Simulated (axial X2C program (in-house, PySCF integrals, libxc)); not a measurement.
# Ω levels of DsF from open-shell CI on d7 s2 p(π)0

Computed with an axial X2C code built on PySCF integrals: two-component X2C with atomic mean-field Coulomb and Gaunt terms, basis Ds dyall-v3z, F dyall-av3z (cores contracted in-house). Orbitals come from Hartree–Fock averaged over the configuration Ds d7 s2 p(π)0; CI then distributes these electrons over the d, s, p(π) shells of Ds.

R = 2.049 Å (near the minimum of the configuration average).

Active spinors (ω > 0):

```
shell    ω  ε (eV)                     character
    d  3/2  -11.49                      99% Ds d
    d  1/2   -9.63    69% Ds d, 18% Ds s, 7% F p
    d  5/2   -9.15                     100% Ds d
    d  3/2   -8.53              94% Ds d, 3% F p
    d  1/2   -6.91  59% Ds d, 18% Ds p, 11% Ds s
 p(π)  1/2    2.30     79% Ds p, 8% F p, 5% Ds d
 p(π)  3/2    3.28              89% Ds p, 6% F p
```

Filled shells are left out: they mix freely with the closed shells.

Lowest levels of this model:

| Ω | energy (cm⁻¹) | g∥ | μ (D) | configuration |
| --- | --- | --- | --- | --- |
| 9/2 | 0 | 11.69 | -3.29 | 97% d7 s2 |
| 3/2 | 846 | 4.10 | -3.41 | 96% d7 s2 |
| 5/2 | 1202 | 6.04 | -3.46 | 96% d7 s2 |
| 1/2 | 2019 | 1.61 | -3.24 | 96% d7 s2 |
| 7/2 | 2826 | 8.22 | -3.16 | 97% d7 s2 |
| 1/2 | 5441 | 0.64 | -3.32 | 95% d7 s2 |
| 3/2 | 6078 | 3.91 | -3.15 | 95% d7 s2 |
| 3/2 | 11658 | 3.27 | -3.46 | 95% d7 s2 |
| 5/2 | 11928 | 6.07 | -3.34 | 96% d7 s2 |
| 1/2 | 11963 | 1.68 | -3.37 | 94% d7 s2 |
| 7/2 | 15594 | 8.46 | -3.19 | 96% d7 s2 |
| 1/2 | 15925 | 1.67 | -3.25 | 95% d7 s2 |
| 5/2 | 17124 | 6.13 | -2.38 | 92% d7 s2 |
| 3/2 | 18285 | 3.29 | -3.35 | 93% d7 s2 |
| 5/2 | 19234 | 5.75 | -3.51 | 93% d7 s2 |
| 7/2 | 21674 | 9.26 | -2.38 | 92% d7 s2 |

g∥ is the magnitude of 2⟨Lz + ge Sz⟩ for the +Ω component. μ is positive if the F end is positive.

Question: From Ω and g∥ of the lowest level, whose 2⟨Lz + ge Sz⟩ is positive, find ⟨Sz⟩ and ⟨Lz⟩ (ge = 2.0023).

Answer: Ω = ⟨Lz⟩ + ⟨Sz⟩ = 9/2 and ⟨Lz⟩ + ge⟨Sz⟩ = 5.845, so ⟨Sz⟩ = 1.34 and ⟨Lz⟩ = 3.16.

Occupations of the active spinors in the lowest level by ω, shell by shell in order of energy: -5/2: 0.00; -3/2: 0.98 0.01 0.01; -1/2: 0.99 0.00 0.98 0.02; 1/2: 0.99 1.00 0.99 0.02; 3/2: 1.00 1.00 0.01; 5/2: 1.00. The leading determinant has weight 0.96 among 463.

This point took 7.4 s on 1 thread of Arm Neoverse N1, with other jobs on the host.

There is no dynamic correlation: spin–orbit spacings and, for f shells, spacings inside one term are the most reliable numbers, splittings between terms come out too wide, and energies between configurations are not reliable, so the lowest level need not be the ground state of the molecule. For d shells the ligand-field splittings (σ, π, δ) and their order can be off by a thousand cm⁻¹ or more. At most 4 roots were kept for each Ω > 0 (twice that for Ω = 0) within 3.2 eV of the lowest, so higher up levels can be missing between those listed; levels with Ω > 0 are doubly degenerate and listed once, Ω = 0 levels singly. Some active spinors are only partly of the character that their shell is named for, so the shell names and counts are nominal. States that fill the shells left empty in the average are placed too high.
